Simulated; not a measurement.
Isolated molecules relaxed with PBE0-D4/def2-TZVP; ΔE leaves out vibrations. CCSD(T)/CBS is the MP2 limit (def2-TZVPP, def2-QZVPP) plus CCSD(T) − MP2 in def2-TZVPP, frozen cores. This one scheme is used for every species. DFT in def2-TZVPP. def2 core potentials past Kr. For In, Se outer-core shells are correlated without core-valence functions, which leaves a few kJ/mol of doubt a bond. Scalar relativity is left out up to krypton. One conformer a species, not always the lowest.

`[NH2][InH][CH2][SeH]` + NH₃ → `[NH2][InH][NH2]` + `C[SeH]`  (ligand exchange at the In–C bond)

```csv
level,ΔE (kJ/mol)
PBE-QIDH,-22.9
PBE,-24.7
```

(1) What does CCSD(T)/CBS give? (An estimate is asked.)

Largest T1 diagnostic among the species: 0.015.

Results:

(1) Computed: -21.7 kJ/mol. The listed levels differ from it by -1.2, -3.0 kJ/mol.

The D4 term adds +6.6 kJ/mol with B3LYP and +3.8 kJ/mol with PBE0; it sums over pairs of atoms, weighted by their polarisabilities, and B3LYP, whose exchange is more repulsive, gets the larger term. In def2-TZVPP, CCSD(T) changes the Hartree–Fock value by +17.4 kJ/mol (the triples alone add +2.5 kJ/mol) and MP2 changes it by +19.6 kJ/mol. Leaving LDA and LC-ωPBE aside and taking each functional with its dispersion term where it has one, the values, not all of them listed here, spread over 9.7 kJ/mol, from CAM-B3LYP-D4 to PBE-D4. LDA lies +4.5 kJ/mol from PBE without D4.

CCSD(T)/CBS has its own doubt, a few kJ/mol and more with outer-core shells, so smaller differences from it don't rank the levels.

B3LYP here is the variant with VWN-RPA as its local correlation; programs differ in this.

Wall-clock times of runs on species here (4 to 10 atoms): LC-wPBE/def2-TZVPP single point (3 runs), 0.75 to 2.4 s each on 2 to 4 threads; CAM-B3LYP-D4/def2-TZVPP single point (4 runs), 0.56 to 3.5 s each on 2 to 4 threads; CCSD(T)/def2-QZVPP single point, 10 s on 2 threads; PBE0-D4/def2-TZVP vibrational analysis (4 runs), 7.5 s to 2.4 min each on 2 to 4 threads. They ran on AMD EPYC 7R13 or Intel Xeon Platinum 8488C (where recorded). Some hosts were shared with other jobs. The program was a development build.
